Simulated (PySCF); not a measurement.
Choosing a molecule for a target property.

All species are isolated and taken at one optimised geometry, non-relativistic unless stated; the electronic structure was computed with PySCF and density fitting.

Dipoles, sizes and rotational constants follow the conformer. The torsions of the flexible species, by atom-mapped SMILES:
- `[CH3:1][CH2:2][CH2:3][n:4]1[cH:5][c:6]([O:7][CH3:8])[n:9][n:10]1`: C1–C2–C3–N4 -66°, C2–C3–N4–C5 90°, C5–C6–O7–C8 179°
- `[CH3:1][c:2]1[s:3][c:4]([C:5](=[O:6])[Cl:7])[c:8]([CH3:9])[c:10]1[CH3:11]`: S3–C4–C5–O6 179°
- `[CH3:1][c:2]1[o:3][c:4]([CH:5]([CH3:6])[CH3:7])[cH:8][p:9]1`: O3–C4–C5–C6 -115°
- `[CH3:1][S:2][c:3]1[cH:4][p:5][c:6]([CH3:7])[cH:8][c:9]1[CH3:10]`: C1–S2–C3–C4 6°
- `[H]/[N:5]=[C:4](\[CH:2]([CH3:1])[CH3:3])[CH2:6][C:7]#[C:8][SiH3:9]`: C1–C2–C4–N5 -68°, C2–C4–C6–C7 -53°

Task: Wanted: HOMO energy above -6.4 eV (PBE0/pcSseg-1) and smallest rotational constant above 0.6 GHz (GFN2-xTB), at GFN2-xTB geometries. Which candidate meets both?
A. `Cc1oc(C(C)C)cp1`
B. `Cc1cc(C)pcc1SC`
C. `c1c(OC)nnn1CCC`
D. `O=C(c1c(c(C)c(C)s1)C)Cl`

Result: A. Computed values:
| species | HOMO energy | smallest rotational constant |
| --- | --- | --- |
| O=C(c1c(c(C)c(C)s1)C)Cl | -7.11 eV | 0.440 GHz |
| c1c(OC)nnn1CCC | -6.45 eV | 0.658 GHz |
| Cc1oc(C(C)C)cp1 | -6.27 eV | 0.766 GHz |
| Cc1cc(C)pcc1SC | -6.14 eV | 0.495 GHz |

Task: Wanted: dipole moment above 4 D (PBE0/pcSseg-1) and HOMO–LUMO gap below 6.7 eV (PBE0/pcSseg-1), at GFN2-xTB geometries. Which candidate meets both?
A. `S(c1c(C)cc(C)pc1)C`
B. `CCCN1C=C(OC)N=N1`
C. `C(Cl)(c1c(C)c(c(C)s1)C)=O`
D. `[H]/N=C(/CC#C[SiH3])C(C)C`

Result: C. Computed values:
```
                  species  dipole moment  HOMO–LUMO gap
       S(c1c(C)cc(C)pc1)C         0.98 D        4.89 eV
[H]/N=C(/CC#C[SiH3])C(C)C         2.10 D        7.02 eV
         CCCN1C=C(OC)N=N1         3.05 D        6.48 eV
C(Cl)(c1c(C)c(c(C)s1)C)=O         5.61 D        5.12 eV
```

Time and hardware: 5 timed runs behind this (PBE0/pcSseg-1 NMR shielding; inputs of 20 to 22 atoms) needed 46 to 72 s of wall time each (median 62 s), on one thread of Arm Neoverse V2 (where recorded). Some hosts were shared with other jobs.
